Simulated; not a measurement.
```yaml
crystal:
  periodic: [false, false, false]
  atoms:
    - {symbol: Sn, position_ang: [-1.249274, 0.160170, -1.908694]}
    - {symbol: Sn, position_ang: [-0.205167, -2.159808, 1.269436]}
    - {symbol: Sn, position_ang: [2.269585, -0.188503, -0.206887]}
    - {symbol: Sn, position_ang: [-0.842904, 2.188984, 0.903385]}
    - {symbol: Se, position_ang: [-2.241807, -0.158254, 0.574016]}
    - {symbol: Se, position_ang: [0.948383, 0.194173, 2.107884]}
    - {symbol: Se, position_ang: [0.550060, -1.934486, -1.397127]}
    - {symbol: Se, position_ang: [0.771123, 1.897711, -1.342012]}
basis:
  gaussian: {orbitals: def2-TZVP, initial_orbitals: start.molden}
magnetization: {spin_polarized: true, initial_magnetization: 2}
hamiltonian: {xc: pbe0, dispersion: d4}
scf: {omitted_lower_state_checks: [starts]}
output: {orbitals: {seedname: orbitals}}
```

The file start.molden holds the orbitals of an earlier run on this structure, at another level or in another basis.

```sh
$ dft run in.yaml --threads 4 --pin off --events-out ev --progress --plain --max-ram 6963MiB
```

Task: Does this run fit into the memory that it is given?

Result: No. It has 392 basis functions, and the program plans for 8 GiB where 7 GiB are given.

Timing: the PBE0-D4/def2-TZVP single point behind this (8 atoms in its input) lasted 9 s of wall time on 4 threads of Arm Neoverse V1. The host was shared with other jobs. The program was a development build.
